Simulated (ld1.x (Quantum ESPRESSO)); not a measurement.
# How hard is this francium (Fr) TM semilocal potential?

* Element: Fr (Z = 87)
* Generator: ld1.x (Quantum ESPRESSO) 7.5
* Type: norm-conserving Troullier–Martins (semilocal form)
* Functional: PBEsol
* Relativity: scalar-relativistic
* Frozen core: [Rn]
* Valence charge: 1
* Reference configuration: 7s1 7p0
* Partial waves: 7s (bound): rc 4.05 bohr; 7p (bound, empty): rc 4.05 bohr; 6d channel at 0.3 Ry: rc 3.20 bohr
* Local potential: the d channel
* Core correction: a·sin(br)/r model core inside 2.30 bohr

The pseudo-atom Hamiltonian at the reference potential is diagonalised in spherical Bessel functions j_l(qr) that vanish at 20 bohr, with q² up to the cutoff. All-electron valence levels (Ry): 7s -0.1595, 7p -0.0427.

How do the lowest levels (Ry) of each channel move with the cutoff, and are there ghosts?

```
cutoff (Ry)     s #1    s #2     p #1     d #1  Σ f·Δε (mRy)
          8  -0.1594  0.0120  -0.0406  -0.0174           0.1
         10  -0.1594  0.0120  -0.0408  -0.0174           0.0
        400  -0.1595  0.0120  -0.0418  -0.0174           0.0
```

Result: no extra level below or beside the all-electron valence levels (s, p, d tested); the semilocal form is local in each channel, so this says nothing of the separable form that plane-wave codes build from it; 10 mRy is reached at 6 Ry and 1 mRy at 6 Ry.

The calculation behind this took 0.75 s on one thread (processor not recorded).
